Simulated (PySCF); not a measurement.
Molecule: SMILES CN(C)[Si@H](C)O, C3H11NOSi.

Cartesian coordinates in Å; atom numbers follow the order of the lines, from 1:
```xyz
17

C     1.1999    0.8596   -0.9332
N     0.6647    0.0855    0.1592
C     1.7055   -0.4164    1.0242
Si   -0.8456   -0.7436    0.0632
C    -2.0804    0.4140   -0.7912
O    -1.2972   -1.1473    1.5773
H     1.7776    1.7014   -0.5398
H     1.8628    0.2616   -1.5709
H     0.3894    1.2453   -1.5432
H     2.2632    0.4172    1.4620
H     2.4145   -1.0505    0.4788
H     1.2612   -1.0049    1.8216
H    -0.8417   -2.0766   -0.5460
H    -1.9489    0.4187   -1.8675
H    -3.0931    0.0783   -0.5943
H    -1.9987    1.4398   -0.4437
H    -1.4402   -0.4700    2.2336
```

Frames of a GFN2-xTB Langevin trajectory at 300 K; GIAO PBE0/pcSseg-1 shieldings in PySCF 2.14, gas phase, non-relativistic; equivalent atoms averaged within each frame.

Referencing at the same level of theory: ¹³C (186.93 ppm) and ²⁹Si (349.16 ppm) and ¹H (31.72 ppm) against TMS; ¹⁵N (267.73 ppm) vs NH3; ¹⁷O (336.08 ppm) vs H2O. The references are static minima.

Problem. How do the shifts (ppm) fluctuate along the trajectory?

Solution. 
```tsv
time (fs)	C1/C3	C5	N2	Si4	O6	H13	H7/H8/H9/H10/H11/H12	H17	H14/H15/H16
250	40.9	2.8	31.7	-12.7	42.2	4.53	2.89	1.07	0.23
425	44.1	1.5	39.2	-17.6	39.1	4.86	2.99	1.38	-0.04
625	34.3	-4.6	18.2	-17.7	38.5	5.68	2.59	0.69	-0.35
800	44.3	-2.6	28.7	-19.8	45.6	4.14	2.74	2.45	-0.31
1000	35.6	5.9	22.6	-17.1	42.3	4.74	2.40	1.91	0.30
mean of frames	39.8	0.6	28.1	-17.0	41.5	4.79	2.72	1.50	-0.04
standard deviation	4.7	4.2	8.1	2.6	2.9	0.57	0.23	0.70	0.30
```

5 frames give an uncertainty of the mean of about the standard deviation over 2.2 at best, since frames this close in time may not be independent; classical motion lacks zero-point vibration, and the reference would need the same averaging.

Run times: 5 timed runs behind this (PBE0/pcSseg-1 NMR shielding; inputs of 17 atoms) took 19 to 26 s of wall time each (median 20 s), on one thread of Intel Xeon Platinum 8488C. The hosts were shared with other jobs, which can slow a run.
